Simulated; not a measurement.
Program: an electronic-structure code.

Input file:

```yaml
crystal:
  periodic: [false, false, false]
  atoms:
    - { symbol: S, position_ang: [-0.37048, -0.589387, -0.260405] }
    - { symbol: Se, position_ang: [1.347649, -0.040029, 0.732298] }
    - { symbol: H, position_ang: [-0.22048, -0.489387, -0.260405] }
total_charge: 1
basis:
  gaussian: { orbitals: def2-SVP }
hamiltonian:
  xc: b3lyp
  dispersion: d4
neb:
  order_check: false
  images: 7
  f_tol: 0.05
  max_iterations: 8
  optimiser: lbfgs
  climbing: immediate
  final_atoms:
    - { symbol: S, position_ang: [-0.13707922, -1.51045624, -0.22354628] }
    - { symbol: Se, position_ang: [0.60725417, 0.29117397, 0.36040777] }
    - { symbol: H, position_ang: [-0.47017495, 1.21928227, -0.13686149] }
  initial_path: idpp
```

Command:

```bash
$ dft run input.yaml --threads 1 --pin off --max-ram 2048MiB --backend cpu --events-out ev --progress --plain --runs-dir out
```

Problem. What happens when this is run, and what is wrong with the input?

Solution. The last atom was typed 0.18 Å from the first. The program accepted the input, but its numbers aren't properties of this system. It did not converge within its limit.

```
WARN: NEB end point (image 0): max|allowed force component| = 4.075e3 eV/Å (the criterion of neb.relax_end_points is 1.000e-2). That is over neb.f_tol: it is no minimum, so the barrier can be far off. Relax it first
NEB end point (image 8): max|allowed force component| = 2.146e-3 eV/Å (the criterion of neb.relax_end_points is 1.000e-2)
NEB iter   1: max|band force component| = 2.435e2 eV/Å  barrier→ = -440.9792 eV  barrier← = 66.3155 eV  CI = image 1  Δτ_max = 0.2000 Å  (411 SCF iters)
NEB iter   2: max|band force component| = 1.785e3 eV/Å  barrier→ = -219.9184 eV  barrier← = 287.3764 eV  CI = image 1  Δτ_max = 0.1587 Å  (201 SCF iters)
NEB iter   3: max|band force component| = 3.776e2 eV/Å  barrier→ = -405.6266 eV  barrier← = 101.6681 eV  CI = image 1  Δτ_max = 0.0436 Å  (184 SCF iters)
NEB iter   4: max|band force component| = 6.248e2 eV/Å  barrier→ = -349.8288 eV  barrier← = 157.4660 eV  CI = image 1  Δτ_max = 0.2000 Å  (176 SCF iters)
NEB iter   5: max|band force component| = 1.375e3 eV/Å  barrier→ = -273.9548 eV  barrier← = 233.3399 eV  CI = image 1  Δτ_max = 0.2000 Å  (195 SCF iters)
NEB iter   6: max|band force component| = 1.925e2 eV/Å  barrier→ = -453.1905 eV  barrier← = 54.1042 eV  CI = image 1  Δτ_max = 0.0681 Å  (178 SCF iters)
NEB iter   7: max|band force component| = 3.600e2 eV/Å  barrier→ = -406.5343 eV  barrier← = 100.7604 eV  CI = image 1  Δτ_max = 0.2000 Å  (158 SCF iters)
NEB iter   8: max|band force component| = 4.171e3 eV/Å  barrier→ = -14.8548 eV  barrier← = 492.4399 eV  CI = image 1  Δτ_max = 0.2000 Å  (200 SCF iters)
Error: NEB band did not converge after 8 iterations: max|band force component| = 4.17e3 eV/Å (threshold 5.0e-2); raise `neb.max_iterations` in a new run, which can start from the last band evaluated (`neb.initial_path`, with `crystal.atoms` and `neb.final_atoms` set to its first and last images), …
```

The B3LYP-D4/def2-SVP path search behind this (3 atoms in its input) lasted 23 s of wall time on one thread of AMD EPYC 9R45 (Zen 5), with a peak memory of 0.13 GiB. The host was shared, so the time is rough. The program was a development build.
